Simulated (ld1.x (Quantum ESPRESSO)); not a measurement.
## C PAW: all-electron and pseudo phase curves

* Element: C (Z = 6)
* Generator: ld1.x (Quantum ESPRESSO) 7.5
* Type: PAW
* Functional: PBE
* Relativity: scalar-relativistic
* Frozen core: [He]
* Valence charge: 4
* Reference configuration: 2s2 2p2
* Partial waves: 2s (bound): rcut 0.70, rcutus 0.90 bohr; 2s channel at 2.35 Ry: rcut 0.70, rcutus 0.90 bohr; 2p (bound): rcut 2.80, rcutus 3.70 bohr; 2p channel at 0.05 Ry: rcut 2.80, rcutus 3.70 bohr
* Local potential: all-electron potential smoothed inside 2.45 bohr (lloc = -1)
* Core correction: Bessel-smoothed model core, default radius (core density twice the valence density)
* Augmentation charge: PSQ, inside the norm-conserving radii

The phase is arctan(r·u′/u) with u = r·R(r), unwrapped; energies in Ry, scanned from -3 to 5 Ry. A pole is an energy at which the radial function vanishes at the test radius. The pseudo phase is shifted by a multiple of π to meet the all-electron one at the reference energy, and phase errors are pseudo minus all-electron; the curves can meet again beyond the range given. Levels narrower than the energy grid can be missing from the lists of poles.

**Question.** For each channel, where are the poles, and over which energies does the pseudopotential scatter like the atom?

**Answer.**

```
channel  radius (bohr)  reference energy (Ry)  poles, all-electron      poles, pseudo  unbroken range about the reference energy with phases within 0.05 rad  phase error 1 Ry above the reference energy (rad)
      s           4.01                  -1.01    -0.98, 1.34, 4.81  -0.98, 1.35, 4.82                                                        the whole range                                             +0.000
      p           4.01                  -0.39    -0.33, 1.58, 4.74        -0.33, 1.18                                                              below 0.4                                             -0.221
```

The ghost test of this file was not conclusive. Its overlap operator is not positive definite in a basis up to 400 Ry (lowest eigenvalue s -2.28), so the file is unfit for use: the generalised eigenproblem breaks down once the basis is large enough, and its test numbers describe a broken file.

Phases in the p channel:

```json
{"E (Ry)": "-3.00", "all-electron": "1.425", "pseudo": "1.423"}
{"E (Ry)": "-2.52", "all-electron": "1.411", "pseudo": "1.409"}
{"E (Ry)": "-2.04", "all-electron": "1.393", "pseudo": "1.390"}
{"E (Ry)": "-1.56", "all-electron": "1.365", "pseudo": "1.362"}
{"E (Ry)": "-1.08", "all-electron": "1.316", "pseudo": "1.313"}
{"E (Ry)": "-0.60", "all-electron": "1.143", "pseudo": "1.139"}
{"E (Ry)": "-0.12", "all-electron": "-1.843", "pseudo": "-1.843"}
{"E (Ry)": "0.36", "all-electron": "-2.398", "pseudo": "-2.425"}
{"E (Ry)": "0.84", "all-electron": "-4.287", "pseudo": "-4.442"}
{"E (Ry)": "1.32", "all-electron": "-4.636", "pseudo": "-4.781"}
{"E (Ry)": "1.80", "all-electron": "-4.762", "pseudo": "-5.052"}
{"E (Ry)": "2.28", "all-electron": "-4.885", "pseudo": "-6.333"}
{"E (Ry)": "2.76", "all-electron": "-5.260", "pseudo": "-7.469"}
{"E (Ry)": "3.24", "all-electron": "-7.345", "pseudo": "-7.665"}
{"E (Ry)": "3.72", "all-electron": "-7.700", "pseudo": "-7.741"}
{"E (Ry)": "4.20", "all-electron": "-7.795", "pseudo": "-7.784"}
{"E (Ry)": "4.68", "all-electron": "-7.848", "pseudo": "-7.813"}
```

Timing: the run behind this took 1.4 s of wall time on one thread (processor not recorded).
